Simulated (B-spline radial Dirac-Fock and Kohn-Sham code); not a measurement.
# Form factor and incoherent scattering function of Th⁴⁷⁺

System: Th⁴⁷⁺ in the configuration 1s2 2s2 2p6 3s2 3p6 3d10 4s2 4p6 4d7.

Calculated with an atomic code on a B-spline grid, using relativistic Hartree-Fock (Dirac-Fock) wave functions, averaged over the configuration. f₀ is the Fourier transform of the spherical electron density, S the Waller-Hartree incoherent function, and s = sin θ/λ. The electron scattering factor follows from the Mott-Bethe formula f_e = 0.023934 Å⁻¹·(Z − f₀)/s².

```csv
s (Å⁻¹),f₀,S,f_e (Å)
0,43.000,0.000,–
0.08,42.895,0.089,176.159
0.09,42.867,0.113,139.270
0.11,42.801,0.168,93.360
0.14,42.679,0.271,57.785
0.16,42.581,0.353,44.333
0.2,42.349,0.547,28.512
0.24,42.067,0.782,19.917
0.29,41.649,1.127,13.760
0.35,41.055,1.611,9.563
0.43,40.120,2.361,6.457
0.52,38.896,3.321,4.523
0.62,37.361,4.491,3.277
0.75,35.169,6.106,2.333
0.91,32.310,8.133,1.667
1.1,28.920,10.472,1.208
1.33,25.142,13.109,0.878
1.61,21.337,16.016,0.634
1.95,17.963,19.129,0.453
2.36,15.228,22.274,0.321
2.85,12.870,25.220,0.227
3.44,10.446,27.943,0.161
4.17,7.960,30.589,0.113
```

f₀ starts at the number of electrons, 43, and has fallen to half at s ≈ 1.60 Å⁻¹. The sum of ⟨r²⟩ over the electrons is 2.237 bohr². For an ion f_e diverges as s goes to zero, because of the net charge.
